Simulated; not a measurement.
Reactions of `FC1CO1`.

Gas-phase electronic energies from the program, PBE0-D4/def2-TZVP geometries. CBS: MP2 limit from def2 TZ/QZ plus the TZ coupled-cluster correction, frozen cores. This one scheme is used for every species, atoms too. Open shells (•) are unrestricted, without spin–orbit coupling. Spin–orbit coupling would lower the free atoms: a little for C, F, O. Elements past krypton have def2 core potentials. Bonds to I are less sure, by a few kJ/mol each and by 10 to 20 or more in all where they break to atoms, as the def2 sets lack core-valence functions. Each species was taken in one conformer, which may not be the lowest.

```csv
reaction,CCSD(T)/CBS(def2) (eV)
`FC1CO1` → `C=C(O)F`,-0.70
`FC1CO1` → `CC(=O)F`,?
`FC1CO1` + HI → `IC1CO1` + H–F,-0.19
`FC1CO1` + H₂S → `SC1CO1` + H–F,-0.15
`FC1CO1` → 2 C• + F• + 3 H• + O•,28.80
`FC1CO1` → `O/C=C\F`,?
```

(1) Fill in the missing values. (Estimate.)

Largest T1 diagnostic: 0.014, for `CC(=O)F`.

Answers

(1) The calculation gave: `FC1CO1` → `CC(=O)F`: -1.77 eV; `FC1CO1` → `O/C=C\F`: -0.41 eV.

Wall times of runs on species here (2 to 8 atoms): PBE0-D4/def2-TZVP relaxation (9 runs), 0.6 to 31 s each; PBE0-D4/def2-TZVP vibrational analysis (9 runs), 1.2 s to 2 min each. They ran on 2 to 4 threads of various Arm Neoverse and Intel Xeon processors (where recorded). Some hosts were shared, and the program was a development build.
